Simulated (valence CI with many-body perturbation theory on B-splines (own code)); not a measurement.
**Sensitivity of CI+MBPT for Ac⁵⁰⁺**

Computed by configuration interaction combined with many-body perturbation theory (CI+MBPT): three valence electrons over a frozen Dirac-Fock core [Kr], radial functions for each j: 6 s, 6 p, 5 d, 5 f, 1 g, with the one-electron correlation potential Σ1 (screened to all orders), the two-electron term Σ2, the three-electron term Σ3, Breit, model QED; selected single and double excitations, second order for the rest, scaled by the run's own slope (own B-spline code, finite nucleus).

The last digits are not significant, and no measured levels were compared; by estimate large intervals hold to a few tenths of a per cent, small ones and those within an open d or f shell to about a per cent. Only levels of the ground parity were solved; by the run's estimate the other parity begins above the list, which can be wrong where configurations are misplaced.

The reference run has the lowest level (4d3/2^3) J=3/2 and an ionisation energy of 2834.12 eV. Its largest variational space holds 2403 state functions.

Levels are named by their leading jj configuration (3d3/2^4 stands for four electrons in 3d with j = 3/2), which in mixed levels can hold well under half, so a name can repeat and another be missing. Letters in brackets count levels of one name in rising energy.

Changed runs:
A. hole-hole ladder in Σ2 on → off
B. scale of Σ1 1 → 0.9
C. highest l with Σ1, explicit Σ2 and valence Breit (higher l get mean screening factors) 3 → 2
D. box radius (bohr) 2.928 → 0.65 (bad on purpose)

Excitation energies of the reference run in cm⁻¹, and shifts in cm⁻¹:

```csv
Level,Reference,A,B,C,D
(4d3/2^2 4d5/2) J=5/2 [a],363528,-2419,-122,-215,
(4d3/2^2 4d5/2) J=3/2,386320,-1266,-121,-117,
(4d3/2^2 4d5/2) J=9/2,407263,-3734,-123,-2.6,
(4d3/2^2 4d5/2) J=7/2,407668,-2491,-123,-1.8,
(4d3/2^2 4d5/2) J=1/2,409184,-177,-122,-8.8,
(4d3/2^2 4d5/2) J=5/2 [b],504989,+2248,-124,+654,
(4d3/2 4d5/2^2) J=7/2 [a],763479,-3074,-243,-100,
(4d3/2 4d5/2^2) J=9/2,785214,-3793,-244,-32,
(4d3/2 4d5/2^2) J=3/2 [a],802062,+52,-243,+219,
(4d3/2 4d5/2^2) J=1/2,814728,+383,-243,+191,
(4d3/2 4d5/2^2) J=5/2 [a],816866,-869,-242,+152,
(4d3/2 4d5/2^2) J=11/2,824426,-4655,-245,+206,
Ionisation energy (eV),2834.12,-0.51,-0.31,-0.08,-28.74
```

A blank means that the level has no clear partner in that run.

Time and hardware: 5 timed runs behind this needed 21 to 32 s of wall time each (median 31 s), on one thread of Intel Xeon Platinum 8488C (Sapphire Rapids). The hosts were shared, so the times are rough.
